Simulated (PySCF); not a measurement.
These are PBE-D3(BJ)/def2-TZVP // PBE0-D3(BJ)/def2-SVP (PySCF) values and carry that method's errors. All species are isolated molecules in the gas phase. One relaxed conformer stands for a flexible species; it need not be the lowest. 

Reference species (SMILES): `C[N](C)[In]([N](C)C)[N](C)C` (neutral, multiplicity 1).

```json
{
 "HOMO": "-4.39 eV",
 "S1 oscillator strength": "0.008"
}
```

Changed species: `[SH][In]([SH])[SH]` (3 of 3 N(CH3)2 replaced by SH; the reference has 0 of 3 N(CH3)2 replaced by SH).

**Question.** What does the change do to the HOMO and S1 oscillator strength?

**Answer.** the HOMO falls by 1.99 eV, to -6.38 eV; the S1 oscillator strength stays essentially unchanged.
